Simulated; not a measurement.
Input (CCSD(T)/def2-TZVPPD):
A basis named .json is the Basis Set Exchange file of that set.

Input:
```yaml
crystal:
  periodic: [false, false, false]
  atoms:
    - {symbol: Au, position_ang: [-0.00000000, -0.00000000, -0.20006997]}
    - {symbol: F, position_ang: [0.00000000, 0.00000000, 1.75616975]}
basis:
  gaussian:
    orbitals: def2-TZVPPD.json
total_charge: -1
magnetization: {spin_polarized: true, initial_magnetization: 1}
correlation: {method: ccsd_t, electrons: outside_noble_gas}
```

End of the output:

```
mean field evaluation 160: about -6370.2426 eV, gradient 3.2e-1 eV
mean field evaluation 192: about -6372.3806 eV, gradient 1.8e0 eV
mean field evaluation 224: about -6370.9574 eV, gradient 6.3e-2 eV
mean field evaluation 256: about -6372.3268 eV, gradient 1.0e-2 eV
mean field evaluation 288: about -6369.9962 eV, gradient 4.4e-1 eV
mean field evaluation 320: about -6370.0280 eV, gradient 5.5e-3 eV
mean field evaluation 352: about -6372.0727 eV, gradient 2.2e0 eV
mean field -6375.22350357 eV, -234.2851424743 hartree, gradient 2.8e-6 eV, S^2 0.770478; 5 other end points of the search recorded, 0 dependent functions left out
determinant -6375.22350357 eV, -234.2851424743 hartree, with singles and doubles -6392.53282951 eV, -234.9212484701 hartree
determinant -6372.89246003 eV, -234.1994782046 hartree, with singles and doubles -6389.92478530 eV, -234.8254046133 hartree
determinant -6372.43137405 eV, -234.1825336072 hartree, with singles and doubles -6389.21917986 eV, -234.7994740915 hartree
determinant -6372.32679824 eV, -234.1786905172 hartree, with singles and doubles -6389.21172897 eV, -234.7992002766 hartree
5 core orbitals not correlated
reference -6375.22350357 eV, -234.2851424743 hartree; 10, 9 occupied and 84, 85 virtual orbitals, 666 factors
second order -18.25976701 eV of doubles, -0.00000000 eV of singles
coupled cluster: 0.51 GiB planned
cycle   1  -17.28246010 eV  change   -8.7e-1 eV  update   2.8e-2
cycle   2  -17.30816222 eV  change   -2.6e-2 eV  update   8.6e-3
cycle   3  -17.30918183 eV  change   -1.0e-3 eV  update   6.2e-3
cycle   4  -17.31074200 eV  change   -1.6e-3 eV  update   2.5e-3
cycle   5  -17.31070933 eV  change    3.3e-5 eV  update   1.4e-3
cycle   6  -17.31195645 eV  change   -1.2e-3 eV  update   8.8e-4
cycle   7  -17.31218623 eV  change   -2.3e-4 eV  update   4.9e-4
cycle   8  -17.31209424 eV  change    9.2e-5 eV  update   2.1e-4
cycle   9  -17.31205364 eV  change    4.1e-5 eV  update   9.6e-5
cycle  10  -17.31204798 eV  change    5.7e-6 eV  update   4.3e-5
cycle  11  -17.31205579 eV  change   -7.8e-6 eV  update   1.7e-5
cycle  12  -17.31206640 eV  change   -1.1e-5 eV  update   6.1e-6
perturbative correction -0.71677310 eV, -0.0263409257 hartree
Total energy: -6393.25234306 eV, -234.9476901055 hartree
```
